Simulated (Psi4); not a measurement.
Here is a job for Psi4.
```
memory 2 GB

molecule {
0 2
  C    -0.13352534    1.76236055    0.40437073
  Si   -0.04296491    0.08718825   -0.37167303
  C    -1.45281697   -1.00671932    0.29446193
  C     1.64697942   -0.70454999    0.00593458
  H    -1.06258640    2.21666558    0.70102766
  H     0.73610479    2.37082006    0.58047603
  H    -0.19112017    0.18138377   -1.84124855
  H    -1.44497636   -1.98782097   -0.17092914
  H    -2.41954284   -0.55618343    0.09263256
  H    -1.37510223   -1.15129058    1.36815365
  H     2.45658772   -0.07859418   -0.35605198
  H     1.74466322   -1.67479907   -0.47189922
  H     1.79365848   -0.84736411    1.07265799
}

set basis sto-3g
set reference uks

energy('bhhlyp')
print_variables()
```

**Question.** Give the number of basis functions at the level BHHLYP/STO-3G (Psi4).

**Answer.** 33

**Question.** What is the computed nuclear repulsion energy (BHHLYP/STO-3G)?

**Answer.** 165.0974 Eh

**Question.** Estimate the total energy that BHHLYP/STO-3G returns for this input.

**Answer.** -404.3614 Eh

**Question.** What is the computed dipole moment (BHHLYP/STO-3G)?

**Answer.** 0.04 D

**Question.** Give the <S^2> at the level BHHLYP/STO-3G.

**Answer.** 0.756

These values belong to the state on which the SCF converged, which isn't shown to be the lowest.
